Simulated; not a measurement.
C₂₂⁺. The state is a doublet with charge 1. Geometry r2SCAN-D4/def2-SVP, basis def2-TZVP.

Cartesian coordinates in Å:
```
C 0.917 2.873 -0.210
C 0.905 -2.557 -0.172
C -0.336 3.463 -0.104
C 2.677 2.135 -1.827
C -0.371 -3.015 0.203
C 1.939 -2.375 -1.072
C -2.388 0.854 1.234
C -2.858 -0.468 1.227
C -2.873 -2.829 0.380
C -1.457 -0.157 1.451
C 3.101 -0.339 -2.105
C 1.020 1.716 0.607
C 1.925 2.915 -1.207
C -1.675 -3.305 0.301
C -2.353 2.173 0.826
C 3.098 0.911 -2.175
C -3.238 -1.717 0.939
C 2.620 -1.504 -1.652
C 0.717 0.583 0.986
C -0.123 -0.523 1.234
C 0.200 -1.801 0.736
C -1.446 2.969 0.400
```

```csv
run,HOMO (eV),LUMO (eV)
A,-9.66,-8.65
B,-9.82,-8.51
C,-10.45,-7.85
D,-10.11,-8.22
```

HSE06 is defined as in plane-wave codes, on full-range PBE exchange. Single mean-field runs in def2-TZVP are fitted with def2-universal-jkfit. Another isomer (doublet) lies 0.95 eV lower at PBE0-D4/def2-TZVP; other spin states weren't run for this one.

HOMO and LUMO are taken over both spins.

**Question.** The runs used HSE06, PBE, PBE0, r2SCAN. Estimate which is which.

**Answer.** A PBE (0 % exact exchange); B r2SCAN (0 % exact exchange); C PBE0 (25 % exact exchange); D HSE06 (range-separated). Exact exchange lowers occupied and raises empty levels; among semilocal functionals meta-GGAs tend to open the gap a little, and such runs are hard to tell apart. The gap grows from 1.00 eV (PBE) to 2.60 eV (PBE0).

Cost: 4 timed runs behind this (inputs of 22 atoms) needed 7.5 to 11 s of wall time each, on one NVIDIA H100 GPU, with 2 threads of AMD EPYC 7R13. Among them: PBE0-D4/def2-TZVP single point, 11 s; r2SCAN-D4/def2-TZVP single point, 11 s. Each time covers all that its run computed. The hosts and some GPUs were shared with other jobs. The program was a development build.
